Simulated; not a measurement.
All-electron atom: the actinium ion Ac67+ in [Ar] 3d4. Method: scalar-relativistic Kohn-Sham, exchange-only LDA, spin-polarised, spherical densities, point nucleus; open shells are filled with parallel spins first (spin-orbit coupling, left out, can overturn this in heavy ions); computed with a radial shooting solver on a logarithmic mesh with Libxc functionals.

Normalised radial functions P(r) = r R(r), r in bohr:

```
   r/bohr * 2p up, o 3p down (the largest magnitude, 4.1, reaches the edge; | marks zero, & curves that meet)
 0.001845                             o*
 0.002541                             |&
 0.003528                             |o*
 0.004858                             | o*
  0.00669                             |  o *
 0.009287                             |   o  *
  0.01279                             |     o    *
  0.01761                             |       o       *
  0.02445                             |          o          *
  0.03367                             |          o              *
  0.04637                             |        o                 *
  0.06437                             |o                     *
  0.08864                   o         |              *
   0.1221           o                 |      *
   0.1695            o                | *
   0.2334                   o         *
   0.3214                          o  *
   0.4461                             &
```

2p up: eigenvalue -21578 eV, 0 radial nodes, <r> = 0.0553 bohr, 90 % of the charge inside 0.0902 bohr. 3p down: eigenvalue -8463.2 eV, 1 radial node at r = 0.0665 bohr, <r> = 0.150 bohr, 90 % of the charge inside 0.223 bohr.

Cost: the run behind this needed 0.14 s of wall time on one thread (processor not recorded).
